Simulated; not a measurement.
Results of a calculation; reference values are marked as such.
Cr V, configuration [Ne] 3s2 3p5 3d3 (not the ground configuration). Level of theory: Dirac Kohn-Sham, PBE, spin-unpolarised, spherical densities, finite nucleus; open shells fill j = l - 1/2 first; Fermi nuclear charge, rms radius 3.6452 fm (a radial shooting solver on a logarithmic mesh with Libxc functionals).

Normalised radial functions P(r) = r R(r) (large component), r in bohr:

```
   r/bohr * 2s1/2, o 3p3/2, + 4s1/2 (the largest magnitude, 1.94, reaches the edge; | marks zero, & curves that meet)
 0.002709                             &  *
 0.003079                             &  *
   0.0035                             o+ *
 0.003977                             o+  *
 0.004557                             o+  *
 0.005179                             o+   *
 0.005886                             o+   *
  0.00669                             o+    *
 0.007604                             o+    *
 0.008642                             o+     *
 0.009822                             o+      *
  0.01116                             o+      *
  0.01269                             o+       *
  0.01442                             o +       *
  0.01652                             |o+        *
  0.01878                             |o+        *
  0.02134                             |o+         *
  0.02426                             |o+          *
  0.02757                             |o+          *
  0.03133                             | &          *
  0.03561                             | &          *
  0.04047                             | &          *
    0.046                             | +o        *
  0.05228                             | +o      *
  0.05942                             |+  o    *
  0.06808                             |+   o*
  0.07737                             +  * o
  0.08794                            *+     o
  0.09995                        *   +|      o
   0.1136                    *      + |      o
   0.1291               *           + |       o
   0.1467           *              +  |       o
   0.1668       *                  +  |       o
   0.1895    *                    +   |       o
   0.2154   *                     +   |      o
   0.2468  *                       +  |    o
   0.2805   *                       + |  o
   0.3188     *                      +|o
   0.3624        *                  o |+
   0.4118            *           o    | +
   0.4681                *   o        |   +
    0.532                  o*         |    +
   0.6046               o       *     |     +
   0.6872              o          *   |     +
    0.781             o             * |    +
   0.8877              o             *|  +
    1.017               o             *+
    1.156                 o         + *
    1.314                    o   +    *
    1.493                     +o      *
    1.697                   +    o    *
    1.929                  +       o  *
    2.192                  +        o *
    2.491                   +        o*
    2.832                     +       &
    3.218                       +     &
    3.687                         +   &
    4.191                           + &
    4.763                            +&
    5.413                            +&
    6.153                             &
    6.993                             &
```

2s1/2: eigenvalue -731.54 eV, 1 radial node at r = 0.0858 bohr, <r> = 0.293 bohr, 90 % of the charge inside 0.454 bohr. 3p3/2: eigenvalue -103.88 eV, 1 radial node at r = 0.329 bohr, <r> = 0.918 bohr, 90 % of the charge inside 1.40 bohr. 4s1/2 (empty): eigenvalue -40.937 eV, 3 radial nodes at r = 0.0827, 0.348, 1.05 bohr, <r> = 2.21 bohr, 90 % of the charge inside 3.17 bohr.

Run time: the run behind this took 0.12 s on one thread of Arm Neoverse N1. The host was shared with other jobs.
